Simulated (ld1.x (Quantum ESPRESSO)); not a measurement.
Scattering properties, RRKJ potential for californium (Cf)

```json
{
  "Element": "Cf",
  "Generator": "ld1.x (Quantum ESPRESSO) 7.5",
  "Type": "norm-conserving RRKJ (Kleinman–Bylander form)",
  "Functional": "PBE",
  "Relativity": "scalar-relativistic",
  "Frozen core": "[Xe] 4f14 5d10",
  "Valence charge": "20",
  "Reference configuration": "5f10 6s2 6p6 6d0 7s2 7p0",
  "Partial waves": "6p (bound): rc 2.40 bohr; 6d (bound, empty): rc 3.10 bohr; 5f (bound): rc 1.15 bohr; 6s (bound): rc 1.45 bohr",
  "Local potential": "the s channel",
  "Core correction": "a·sin(br)/r model core inside 1.00 bohr"
}
```

Occupied shells without a wave of their own: 7s. They enter only through the test configuration that unscreens the potential, and ld1.x also counts them in the model core charge.

The phase is arctan(r·u′/u) with u = r·R(r), unwrapped; energies in Ry, scanned from -6 to 5 Ry. A pole is an energy at which the radial function vanishes at the test radius. The pseudo phase is shifted by a multiple of π to meet the all-electron one at the reference energy, and phase errors are pseudo minus all-electron; the curves can meet again beyond the range given. Levels narrower than the energy grid can be missing from the lists of poles.

Task: For each channel, where are the poles, and over which energies does the pseudopotential scatter like the atom?

Result:

| channel | radius (bohr) | reference energy (Ry) | poles, all-electron | poles, pseudo | unbroken range about the reference energy with phases within 0.05 rad | phase error 1 Ry above the reference energy (rad) |
| --- | --- | --- | --- | --- | --- | --- |
| s | 3.35 | -4.14 | -4.12, 1.22 | -4.12, 1.16 | below -0.3 | -0.000 |
| p | 3.35 | -1.77 | -1.70, 2.71 | -1.70, 2.51 | below 0.3 | -0.002 |
| d | 3.35 | -0.06 | 0.60, 4.96 | 0.60, 4.80 | below 2.3 | -0.000 |
| f | 3.35 | -0.30 | -0.27, 3.07 | -0.27, 3.10 | below 4.7 | +0.002 |

ld1.x takes every shell without a wave as core, so the model core holds the 7s electrons as well and exchange and correlation see them twice. This cancels in the reference configuration, but the file is broken for other ones, and its errors say nothing about a proper core correction.

Phases in the p channel:

```tsv
E (Ry)	all-electron	pseudo
-6.00	1.443	1.443
-5.74	1.440	1.440
-5.48	1.437	1.437
-5.22	1.433	1.433
-4.96	1.429	1.429
-4.70	1.425	1.425
-4.44	1.419	1.419
-4.18	1.414	1.414
-3.92	1.408	1.408
-3.66	1.400	1.400
-3.40	1.392	1.392
-3.14	1.382	1.381
-2.88	1.369	1.369
-2.62	1.351	1.351
-2.36	1.323	1.322
-2.10	1.257	1.256
-1.84	0.012	0.010
-1.58	-1.687	-1.687
-1.32	-1.766	-1.766
-1.06	-1.811	-1.812
-0.80	-1.856	-1.857
-0.54	-1.910	-1.913
-0.28	-1.987	-1.993
-0.02	-2.113	-2.127
0.24	-2.354	-2.391
0.50	-2.883	-2.984
0.76	-3.683	-3.792
1.02	-4.168	-4.229
1.28	-4.389	-4.428
1.54	-4.507	-4.535
1.80	-4.580	-4.603
2.06	-4.630	-4.652
2.32	-4.668	-4.689
2.58	-4.699	-4.721
2.84	-4.726	-4.750
3.10	-4.750	-4.778
3.36	-4.774	-4.807
3.62	-4.798	-4.841
3.88	-4.825	-4.883
4.14	-4.857	-4.942
4.40	-4.898	-5.037
4.66	-4.954	-5.223
4.92	-5.042	-5.713
```

The run behind this took 5.2 s of wall time on one thread (processor not recorded).
